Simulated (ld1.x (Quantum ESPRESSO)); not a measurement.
holmium (Ho): excitation energies, all-electron against TM

| Item | Value |
| --- | --- |
| Element | Ho |
| Generator | ld1.x (Quantum ESPRESSO) 7.5 |
| Type | norm-conserving Troullier–Martins (Kleinman–Bylander form) |
| Functional | PBEsol |
| Relativity | scalar-relativistic |
| Frozen core | [Kr] 4d10 |
| Valence charge | 21 |
| Reference configuration | 4f11 5s2 5p6 5d0 6s1 6p0 (charge +1) |
| Partial waves | 5s (bound): rc 1.84 bohr; 5p (bound): rc 1.35 bohr; 4f (bound): rc 1.15 bohr; 5d (bound, empty): rc 2.20 bohr |
| Local potential | the d channel |
| Core correction | a·sin(br)/r model core inside 1.15 bohr |

Occupied shells without a wave of their own: 6s. They enter only through the test configuration that unscreens the potential, and ld1.x also counts them in the model core charge.

Energies are relative to the spin-unpolarised reference configuration 4f11 5s2 5p6 5d0 6s1 6p0; without spin polarisation the order of configurations can differ from experiment.

ld1.x takes every shell without a wave as core, so the model core holds the 6s electrons as well and exchange and correlation see them twice. This cancels in the reference configuration, but the file is broken for other ones, and its errors say nothing about a proper core correction.

| valence configuration | charge | ΔE all-electron (eV) | error AE − PS (meV) |
| --- | --- | --- | --- |
| 4f11 5s2 5p6 5d0 6s2 6p0 | 0 | -6.323 | -424 |
| 4f11 5s2 5p6 5d0 6s0 6p0 | +2 | 11.696 | +350 |
| 4f10 5s2 5p6 5d0 6s0 6p0 | +3 | 37.699 | +678 |
| 4f11 5s2 5p5 5d0 6s2 6p0 | +1 | 24.935 | -700 |
| 4f11 5s1 5p6 5d0 6s2 6p0 | +1 | 50.032 | -682 |
| 4f11 5s2 5p6 5d0 6s0 6p1 | +1 | 3.523 | +824 |
| 4f11 5s2 5p6 5d0 6s0 6p2 | 0 | -0.666 | +668 |

These tests converged, but a pseudo level misses the all-electron one widely, so the file describes the atom poorly there or has found another state: 4f10 5s2 5p6 5d0 6s0 6p0: empty 6p by 4.3 eV; 4f11 5s2 5p6 5d0 6s0 6p2: 4f by 1.2 eV.

The potential misses its own reference levels by up to 0.4 eV.

Timing: the calculation behind this took 2.4 s of wall time on one thread (processor not recorded).
